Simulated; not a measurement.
Reaction (formal exchange of groups at a Ge–Si bond): `C#C[SiH2][GeH3]` + `N=CF` → `N=[C](F)[GeH3]` + `C#C[SiH3]`

Isolated molecules relaxed with PBE0-D4/def2-TZVP; ΔE leaves out vibrations. CBS: MP2 limit from def2 TZ/QZ plus the TZ coupled-cluster correction, frozen cores. This one scheme is used for every species. DFT in def2-TZVPP. For Ge outer-core shells are correlated without core-valence functions, which leaves a few kJ/mol of doubt a bond. Scalar relativity is left out up to krypton. Each species was taken in one conformer, which may not be the lowest.

| species | revPBE energy (Eh) |
| --- | --- |
| `C#C[SiH2][GeH3]` | -2446.04412 |
| `N=CF` | -193.90982 |
| `N=[C](F)[GeH3]` | -2271.94477 |
| `C#C[SiH3]` | -367.99369 |

Q: Work out ΔE.

A: ΔE = (-2271.94477) + (-367.99369) − (-2446.04412) − (-193.90982) = 0.01548 Eh = +40.6 kJ/mol. CCSD(T)/CBS gives +35.7 kJ/mol.

Largest T1 diagnostic among the species: 0.013.

Leaving LDA and LC-ωPBE aside and taking each functional with its dispersion term where it has one, the values, not all of them listed here, spread over 10.9 kJ/mol, from ωB97M-V to HSE06-D4.

Wall-clock times of runs on species here (5 to 10 atoms): HSE06-D4/def2-TZVPP single point, 1 s on 2 threads; PBE0-D4/def2-TZVP vibrational analysis (4 runs), 18 s to 2 min each on 2 to 4 threads. The processor was Arm Neoverse V2 (where recorded). Some hosts were shared, and the program was a development build.
